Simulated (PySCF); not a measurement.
**Potential energy of AtN along the bond**

Set-up: At cc-pVDZ-PP with ECP60, N cc-pVDZ; scalar-relativistic core potentials (PySCF 2.14). Energies in eV from At + N in their ground configurations at the same level. State: ³Σ⁻ (triplet), unpaired electrons π ↑↑.

All columns are PBE0. A positive dipole means At(−)N(+).

| R (Å) | E (eV) | μ (D) | Mulliken charge on At (basis-dependent) | HOMO (eV) | LUMO (eV) | Mayer bond order | ⟨S²⟩ |
| --- | --- | --- | --- | --- | --- | --- | --- |
| 1.829 | -0.589 | -2.52 | 0.41 | -6.69 | -2.03 | 1.61 | 2.01 |
| 1.914 | -1.160 | -2.32 | 0.36 | -6.92 | -2.15 | 1.53 | 2.01 |
| 1.999 | -1.464 | -2.10 | 0.30 | -7.11 | -2.25 | 1.45 | 2.01 |
| 2.063 | -1.567 | -1.93 | 0.26 | -7.22 | -2.32 | 1.39 | 2.01 |
| 2.127 | -1.593 | -1.75 | 0.23 | -7.31 | -2.38 | 1.33 | 2.02 |
| 2.191 | -1.561 | -1.58 | 0.19 | -7.38 | -2.54 | 1.28 | 2.03 |
| 2.276 | -1.455 | -1.35 | 0.15 | -7.43 | -3.02 | 1.20 | 2.04 |
| 2.382 | -1.263 | -1.07 | 0.11 | -7.45 | -3.55 | 1.10 | 2.09 |
| 2.510 | -1.006 | -0.73 | 0.07 | -7.43 | -4.06 | 0.92 | 2.21 |
| 2.680 | -0.703 | -0.33 | 0.02 | -7.37 | -4.51 | 0.65 | 2.43 |

A fit through these points gives, at Re = 2.120 Å, μ = -1.77 D and dμ/dR = 2.74 D/Å; the reduced mass is 13.13 u.

Problem. How strong is the fundamental in the double-harmonic approximation, I = 42.26·(dμ/dR)²/μred km/mol?

Solution. I = 42.26·(2.74)²/13.13 = 24.2 km/mol at PBE0.

⟨S²⟩ of the unrestricted solution departs from its pure value on part of the curve, where spin states mix. These are scalar-relativistic numbers at best; spin–orbit coupling would shift them, the dissociation energy most. The state was picked by a PBE0 search and need not be the measured ground state.
